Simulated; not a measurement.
Results of a calculation; reference values are marked as such.
Isoelectronic series with 14 electrons, all held in the configuration [Ne] 3s2 3p2, which need not be the ground one along the series. Level of theory: Dirac Kohn-Sham, PBE, spin-unpolarised, spherical densities, finite nucleus; open shells fill j = l - 1/2 first; Fermi nuclear charge, rms radius of each element as measured or else 0.836 A^(1/3) + 0.57 fm (a radial shooting solver on a logarithmic mesh with Libxc functionals). Total energies (hartree) and orbital eigenvalues (eV) (* marks an orbital that is empty in some or all of the ions):

[
 {"ion": "Ta59+", "E (hartree)": "-11723.4683", "3p3/2*": "-5973.657", "3p1/2": "-6319.340", "3s1/2": "-6483.172", "2p3/2": "-14315.19"},
 {"ion": "Os62+", "E (hartree)": "-12832.3365", "3p3/2*": "-6574.366", "3p1/2": "-6993.165", "3s1/2": "-7167.674", "2p3/2": "-15693.41"},
 {"ion": "Au65+", "E (hartree)": "-14005.2300", "3p3/2*": "-7205.396", "3p1/2": "-7709.717", "3s1/2": "-7895.350", "2p3/2": "-17137.35"},
 {"ion": "Pb68+", "E (hartree)": "-15245.1663", "3p3/2*": "-7867.056", "3p1/2": "-8471.093", "3s1/2": "-8668.273", "2p3/2": "-18647.46"},
 {"ion": "At71+", "E (hartree)": "-16555.7469", "3p3/2*": "-8559.666", "3p1/2": "-9279.677", "3s1/2": "-9488.866", "2p3/2": "-20224.19"},
 {"ion": "Ra74+", "E (hartree)": "-17940.4875", "3p3/2*": "-9283.573", "3p1/2": "-10138.17", "3s1/2": "-10359.60", "2p3/2": "-21868.04"},
 {"ion": "Pa77+", "E (hartree)": "-19404.9035", "3p3/2*": "-10039.11", "3p1/2": "-11049.70", "3s1/2": "-11284.01", "2p3/2": "-23579.43"},
 {"ion": "Pu80+", "E (hartree)": "-20952.6073", "3p3/2*": "-10826.68", "3p1/2": "-12017.79", "3s1/2": "-12264.79", "2p3/2": "-25358.97"},
 {"ion": "Bk83+", "E (hartree)": "-22592.0200", "3p3/2*": "-11646.61", "3p1/2": "-13046.72", "3s1/2": "-13307.16", "2p3/2": "-27207.00"},
 {"ion": "Fm86+", "E (hartree)": "-24327.6901", "3p3/2*": "-12499.35", "3p1/2": "-14141.21", "3s1/2": "-14414.51", "2p3/2": "-29124.18"},
 {"ion": "Lr89+", "E (hartree)": "-26168.5088", "3p3/2*": "-13385.29", "3p1/2": "-15307.05", "3s1/2": "-15592.55", "2p3/2": "-31110.95"},
 {"ion": "Sg92+", "E (hartree)": "-28124.4588", "3p3/2*": "-14304.84", "3p1/2": "-16551.10", "3s1/2": "-16847.71", "2p3/2": "-33167.80"},
 {"ion": "Mt95+", "E (hartree)": "-30205.5510", "3p3/2*": "-15258.45", "3p1/2": "-17881.44", "3s1/2": "-18186.49", "2p3/2": "-35295.27"},
 {"ion": "Cn98+", "E (hartree)": "-32425.2979", "3p3/2*": "-16246.55", "3p1/2": "-19308.01", "3s1/2": "-19617.35", "2p3/2": "-37493.81"},
 {"ion": "Mc101+", "E (hartree)": "-34800.0839", "3p3/2*": "-17269.58", "3p1/2": "-20843.07", "3s1/2": "-21150.35", "2p3/2": "-39763.81"},
 {"ion": "Og104+", "E (hartree)": "-37348.3637", "3p3/2*": "-18328.00", "3p1/2": "-22501.64", "3s1/2": "-22796.51", "2p3/2": "-42105.72"}
]

Run times: 16 timed runs behind this took 0.05 s of wall time each, on one thread (processor not recorded).
